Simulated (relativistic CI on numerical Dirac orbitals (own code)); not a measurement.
Radial Dirac CI calculation of Ir XLVII.

Command:

```sh
python run_levels.py task.json out
```

Input:

```
atom Ir  Z=77  charge=46  electrons=31
nucleus A=193  rms_radius_fm=5.4032
hamiltonian dirac-coulomb  breit=off  qed=on  c_scale=1
orbitals kli  potential=per-configuration
slater_scale 1
correlation none
mixing on
grid step=0.0125 r_max=3.2
scf mixing=0.4 start=green max_iterations=150 tolerance=2e-08 node_fill=0.5
configurations
  [Ar] 3d10 4s2 4p
end
```

Output:

```
SCF 1: [Ar] 3d10 4s2 4p
 iter      energy (Ha)   residual   last orbital (Ha)
    1    -16192.661416   7.33e+00   -124.98181
    2    -16316.538173   4.16e+00   -107.29525
    3    -16370.971904   2.26e-01    -87.64571
    4    -16371.518565   1.51e-01    -87.68708
    5    -16371.504828   7.19e-04    -87.11847
    6    -16371.504312   1.71e-04    -87.11795
    7    -16371.504393   2.53e-05    -87.11726
    8    -16371.504407   6.47e-07    -87.11733
    9    -16371.504407   4.39e-07    -87.11733
   10    -16371.504407   1.86e-09    -87.11733
orbital energies (Ha): 3s -196.0080  3p1/2 -187.1026  3p3/2 -173.4957  3d3/2 -159.0670  3d5/2 -156.0952  4s -95.4714  4p1/2 -91.6354  4p3/2 -87.1173
configuration averages (Ha): Dirac-Coulomb, Breit, QED
  4p                          -16371.504407    0.000000   13.492419
levels: no., configuration, term, J, E (cm-1), weight
   1 4p                     2P*  1/2              0.0  1.00
   2 4p                     2P*  3/2         994533.5  1.00
lowest total energy -16361.032948 Ha
end: converged
```

Against the reference input this run has: Breit term off, node fill of the KLI weights 0.5. The reference run ends at -16342.069404 Ha with Breit and QED terms.
